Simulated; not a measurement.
Gas-phase electronic energies from the program, PBE0-D4/def2-TZVP geometries. CCSD(T)/CBS is the MP2 limit (def2-TZVPP, def2-QZVPP) plus CCSD(T) − MP2 in def2-TZVPP, frozen cores. This one scheme is used for every species. DFT in def2-TZVPP. B3LYP here is the variant with VWN-RPA as its local correlation; programs differ in this. HSE06 is defined as in plane-wave codes. Each species was taken in one conformer, which may not be the lowest.

`BN([SiH2]C)[SiH](C)C` + `O[SiH3]` → `C[SiH2]O[SiH3]` + `BN[SiH](C)C`  (ligand exchange at the Si–N bond)

```
             level  ΔE (kcal/mol)  difference from CCSD(T)/CBS
           PBE0-D4          -14.3                          0.6
          B3LYP-D4          -15.8                         -0.9
        r2SCANh-D4          -15.8                         -0.9
        r2SCAN0-D4          -15.8                         -0.9
          HSE06-D4          -14.3                          0.6
          BHLYP-D4          -16.8                         -1.9
            B2PLYP          -17.4                         -2.5
          PBE-QIDH          -15.4                         -0.5
             B3LYP          -19.0                         -4.1
         CAM-B3LYP          -18.9                         -4.0
           LC-ωPBE          -16.5                         -1.6
     CCSD/def2-SVP          -15.9                         -1.0
  CCSD(T)/def2-SVP          -15.1                         -0.2
SCS-MP2/def2-TZVPP          -15.7                         -0.8
   CCSD/def2-TZVPP          -16.0                         -1.1
     HF/def2-QZVPP          -21.5                         -6.6
       CCSD(T)/CBS          -14.9                            0
```

Largest T1 diagnostic among the species: 0.011.

In def2-TZVPP, CCSD(T) changes the Hartree–Fock value by +6.3 kcal/mol (the triples alone add +1.1 kcal/mol) and MP2 changes it by +6.9 kcal/mol. Leaving LDA and LC-ωPBE aside and taking each functional with its dispersion term where it has one, the values, not all of them listed here, spread over 4.7 kcal/mol, from B2PLYP to revPBE-D4. LDA lies +1.8 kcal/mol from PBE without D4.

CCSD(T)/CBS has its own doubt, a few kJ/mol and more with outer-core shells, so smaller differences from it don't rank the levels.

Wall times of runs on species here (6 to 21 atoms): revPBE-D4/def2-TZVPP single point (4 runs), 0.8 to 7.5 s each on 2 to 4 threads, plus one NVIDIA H100 GPU for one of the runs; LC-wPBE/def2-TZVPP single point (3 runs), 2.9 to 9.5 s each on 2 to 4 threads, plus one NVIDIA H100 GPU for one of the runs; MP2/def2-QZVPP single point (3 runs), 4.3 to 29 s each on 2 to 4 threads, plus one NVIDIA H100 GPU for one of the runs; PBE0-D4/def2-TZVP vibrational analysis (3 runs), 22 s to 6.1 min each on 2 to 4 threads. They ran on AMD EPYC 7R13 or Arm Neoverse V2 (where recorded). Some hosts and some GPUs were shared, so the times are rough. The program was a development build.
